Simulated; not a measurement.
Problem. Coulomb parameter of the 5f shell of the neptunium ion Np3+ in the model configuration [Rn] 5f3 7p1, as a second difference U = [E(n + 0.25) + E(n - 0.25) - 2 E(n)] / (0.25)^2 with all orbitals relaxed. "Bare": the charge of the atom changes with n. "Screened": the 7p shell takes up the change at fixed total charge, which measures U(5f,5f) + U(7p,7p) - 2 U(5f,7p). Method: scalar-relativistic Kohn-Sham, SCAN, spin-unpolarised, spherical densities, finite nucleus; meta-GGA in the generalised Kohn-Sham scheme; Fermi nuclear charge, rms radius 5.7436 fm; computed with a radial shooting solver on a logarithmic mesh with Libxc functionals. Estimate both.

Solution. U(bare) = 14.316 eV, U(screened by 7p) = 4.871 eV, against the Slater integral F0(5f,5f) = 19.287 eV with frozen orbitals.

Timing: 5 timed runs behind this took 0.23 to 0.26 s of wall time each (median 0.24 s), on one thread (processor not recorded).
